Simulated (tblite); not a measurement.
Computed values, GFN2-xTB/tblite, gas phase, harmonic and unscaled. Errors from tens to a few hundred cm⁻¹ against measured bands are possible. Modes of hydrogen on silicon can be 10 to 20 % off. One conformer each. Thermal functions are those of the rigid rotor and harmonic oscillator, without mixing of conformers.

Question: Order these by their zero-point energy, highest first (kJ/mol).
A. `CN1N=NC=C1C(F)(F)F`
B. `O=[P@]([O-])(O)C1=CC=CO1`
C. `CN[Si@@H]1[SiH2]O[Si@@H]1N`
D. `C=C1[C@@H](C(=O)O)[C@H]1OC`
E. `O=CC1=PC2=CC=CC=C2O1`
F. `C=C1C(C#N)=CC(F)=C1F`

Answer: D (337.4), C (305.1), E (280.9), A (231.7), B (210.9), F (205.4).

| SMILES | atoms | mass (u) | symmetry number | modes under 300 cm⁻¹ | ZPE (kJ/mol) | S translation (J/(mol K)) | S rotation | S vibration | S | Cp |
| --- | --- | --- | --- | --- | --- | --- | --- | --- | --- | --- |
| C=C1[C@@H](C(=O)O)[C@H]1OC | 17 | 128.05 | 1 | 7 | 337.4 | 180.1 | 127.9 | 193.3 | 501.3 | 221.4 |
| CN[Si@@H]1[SiH2]O[Si@@H]1N | 17 | 150.01 | 1 | 9 | 305.1 | 182.1 | 130.6 | 246.7 | 559.4 | 247.9 |
| O=Cc1oc2ccccc2p1 | 16 | 164.00 | 1 | 5 | 280.9 | 183.2 | 132.6 | 170.0 | 485.8 | 222.5 |
| Cn1nncc1C(F)(F)F | 14 | 151.04 | 1 | 6 | 231.7 | 182.2 | 128.9 | 170.7 | 481.7 | 200.4 |
| O=[P@]([O-])(O)c1ccco1 | 13 | 146.98 | 1 | 5 | 210.9 | 181.8 | 128.1 | 166.4 | 476.3 | 193.7 |
| C=C1C(C#N)=CC(F)=C1F | 13 | 139.02 | 1 | 6 | 205.4 | 181.1 | 130.3 | 158.3 | 469.8 | 193.6 |

Entropies and Cp are for 500 K and 1 bar.

Time and hardware: 5 of the runs behind this (GFN2-xTB harmonic vibrations; inputs of 13 to 17 atoms) took 0.41 to 1.3 s of wall time each (median 0.68 s), on one thread of various Arm Neoverse and Intel Xeon processors. The hosts were shared with other jobs, which can slow a run.
